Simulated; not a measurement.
Reactions of C2H7ClSi (`[SiH3]CCCl`).

Calculated with an electronic-structure code (gas phase, PBE0-D4/def2-TZVP geometries, no zero-point term in ΔE). CCSD(T)/CBS is the MP2 limit (def2-TZVPP, def2-QZVPP) plus CCSD(T) − MP2 in def2-TZVPP, frozen cores. This one scheme is used for every species. Functionals use def2-TZVPP. B3LYP here is the variant with VWN-RPA as its local correlation; programs differ in this. For As outer-core shells are correlated without core-valence functions, which leaves a few kJ/mol of doubt a bond. Scalar relativity is left out up to krypton. Each species was taken in one conformer, which may not be the lowest.

| reaction | MP2/CBS(def2) (kcal/mol) | ωB97X-V (kcal/mol) | B3LYP-D4 (kcal/mol) | CCSD(T)/CBS(def2) (kcal/mol) |
| --- | --- | --- | --- | --- |
| `[SiH3]CCCl` + arsine → `[SiH3]CC[AsH2]` + HCl | -7.3 | -4.7 | -4.9 | -6.3 |
| `[SiH3]CCCl` + H–F → `FCCCl` + SiH₄ | 22.3 | 15.3 | 15.9 | 19.4 |
| `[SiH3]CCCl` + silanol → `[SiH3]CO[SiH3]` + `CCl` | 19.3 | 15.7 | 14.9 | 17.5 |
| `[SiH3]CCCl` + CH₃OH → `COCCCl` + SiH₄ | 17.4 | 13.8 | 14.3 | 15.7 |
| `[SiH3]CCCl` + `OC(O)(F)Cl` → `OC(F)(Cl)O[SiH3]` + `CCCl` | -22.5 | -22.0 | -22.7 | -22.0 |
| `[SiH3]CCCl` + `CNB[SiH3]` → `CN([SiH3])B[SiH3]` + `CCCl` | -9.7 | -8.4 | -8.8 | -9.1 |
| `[SiH3]CCCl` + `NB(O)F` → `OB(F)N[SiH3]` + `CCCl` | -15.7 | -15.4 | -15.5 | -15.4 |
| `[SiH3]CCCl` + `OP[SiH3]` → `OP([SiH3])[SiH3]` + `CCCl` | -6.6 | -6.6 | -7.3 | -6.7 |

Largest T1 diagnostic: 0.014, for `OP([SiH3])[SiH3]`.

Wall times of runs on species here (2 to 15 atoms): PBE0-D4/def2-TZVPP single point (21 runs), 0.15 to 4.3 s each; wB97X-V/def2-TZVPP single point (21 runs), 0.4 to 13 s each; MP2/def2-QZVPP single point (14 runs), 4.3 to 46 s each; PBE0-D4/def2-TZVP vibrational analysis (16 runs), 1.2 s to 3.5 min each. They ran on 2 to 4 threads of various AMD EPYC, Arm Neoverse and Intel Xeon processors (where recorded). Some hosts were shared, and the program was a development build.
